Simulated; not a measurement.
All-electron atom: Bk64+ in [Ar] 3d10 4s2 4p3 (the NIST ground configuration). Calculated with a radial shooting solver on a logarithmic mesh with Libxc functionals: scalar-relativistic Kohn-Sham, PBE, spin-polarised, spherical densities, finite nucleus; open shells are filled with parallel spins first (spin-orbit coupling, left out, can overturn this in heavy ions); Fermi nuclear charge, rms radius 5.82 fm (estimated from 0.836 A^(1/3) + 0.57 fm).

Normalised radial functions P(r) = r R(r), r in bohr:

r	4s up
0.0006575	0.3041
0.0008291	0.3514
0.001054	0.4053
0.001329	0.4613
0.00169	0.5218
0.002131	0.5798
0.002709	0.6345
0.003417	0.6756
0.004343	0.6959
0.005477	0.6817
0.006963	0.6162
0.008781	0.4881
0.01116	0.2754
0.01408	-0.0093
0.0179	-0.3648
0.02257	-0.7135
0.02869	-0.9786
0.03618	-1.0141
0.046	-0.7003
0.05801	-0.0400
0.07375	0.8222
0.09375	1.4277
0.1182	1.2858
0.1503	0.2126
0.1895	-1.2546
0.241	-2.2639
0.3039	-2.1566
0.3863	-1.2665
0.4872	-0.4672
0.6193	-0.0930
0.781	-0.0099

4s up: eigenvalue -5016.4 eV, 3 radial nodes at r = 0.0140, 0.0587, 0.156 bohr, <r> = 0.266 bohr, 90 % of the charge inside 0.376 bohr.

Cost: the run behind this needed 0.16 s (wall time) on one thread (processor not recorded).
